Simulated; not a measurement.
Isoelectronic series with 47 electrons, each ion in its NIST ground configuration. All-electron calculation, scalar-relativistic Kohn-Sham, PBEsol, spin-polarised, spherical densities, finite nucleus; open shells are filled with parallel spins first (spin-orbit coupling, left out, can overturn this in heavy ions); Fermi nuclear charge, rms radius of each element as measured or else 0.836 A^(1/3) + 0.57 fm. Program: a radial shooting solver on a logarithmic mesh with Libxc functionals. Total energies (hartree) and orbital eigenvalues (eV):

| ion | configuration | E (hartree) | 4d down | 4d up | 4p down | 4p up |
|---|---|---|---|---|---|---|
| Ag | [Kr] 4d10 5s1 | -5313.40200 | -7.2983 | -7.5055 | -58.4619 | -58.4647 |
| In2+ | [Kr] 4d10 5s1 | -5877.92317 | -36.3607 | -36.6472 | -96.0486 | -96.1308 |
| Sb4+ | [Kr] 4d10 5s1 | -6475.03692 | -75.6739 | -76.0131 | -144.3417 | -144.4904 |
| I6+ | [Kr] 4d10 5s1 | -7104.92747 | -123.6180 | -124.0018 | -201.5440 | -201.7513 |
| Cs8+ | [Kr] 4d10 5s1 | -7767.8803 | -179.5396 | -179.9644 | -266.9675 | -267.2283 |
| La10+ | [Kr] 4d10 5s1 | -8464.2369 | -243.1001 | -243.5643 | -340.2797 | -340.5905 |
| Pr12+ | [Kr] 4d10 5s1 | -9194.3867 | -314.1001 | -314.6029 | -421.3021 | -421.6605 |
| Pm14+ | [Kr] 4d10 5s1 | -9958.7487 | -392.4131 | -392.9539 | -509.9351 | -510.3393 |
| Eu16+ | [Kr] 4d10 4f1 | -10758.2879 | -467.9896 | -469.2472 | -595.6163 | -596.8898 |
| Tb18+ | [Kr] 4d10 4f1 | -11593.1931 | -559.6820 | -561.0236 | -698.3463 | -699.7082 |
| Ho20+ | [Kr] 4d10 4f1 | -12463.8412 | -658.5577 | -659.9794 | -808.6637 | -810.1069 |
| Tm22+ | [Kr] 4d10 4f1 | -13370.9142 | -764.5778 | -766.0769 | -926.5631 | -928.0829 |
| Lu24+ | [Kr] 4d10 4f1 | -14314.9252 | -877.7179 | -879.2926 | -1052.057 | -1053.650 |
| Ta26+ | [Kr] 4d10 4f1 | -15296.7005 | -997.9627 | -999.6114 | -1185.167 | -1186.831 |
| Re28+ | [Kr] 4d10 4f1 | -16316.8485 | -1125.305 | -1127.027 | -1325.929 | -1327.662 |
| Ir30+ | [Kr] 4d10 4f1 | -17376.1488 | -1259.743 | -1261.537 | -1474.382 | -1476.183 |
| Au32+ | [Kr] 4d10 4f1 | -18475.4393 | -1401.279 | -1403.144 | -1630.574 | -1632.442 |
| Tl34+ | [Kr] 4d10 4f1 | -19615.6042 | -1549.918 | -1551.855 | -1794.557 | -1796.493 |
| Bi36+ | [Kr] 4d10 4f1 | -20797.5954 | -1705.671 | -1707.678 | -1966.391 | -1968.393 |
| At38+ | [Kr] 4d10 4f1 | -22022.5144 | -1868.549 | -1870.626 | -2146.136 | -2148.206 |
| Fr40+ | [Kr] 4d10 4f1 | -23291.0656 | -2038.566 | -2040.714 | -2333.864 | -2336.000 |
| Ac42+ | [Kr] 4d10 4f1 | -24605.2754 | -2215.736 | -2217.955 | -2529.640 | -2531.844 |
| Pa44+ | [Kr] 4d10 4f1 | -25965.8421 | -2400.079 | -2402.368 | -2733.544 | -2735.816 |

Timing: 23 timed runs behind this needed 0.17 to 0.19 s of wall time each (median 0.18 s), on one thread (processor not recorded).
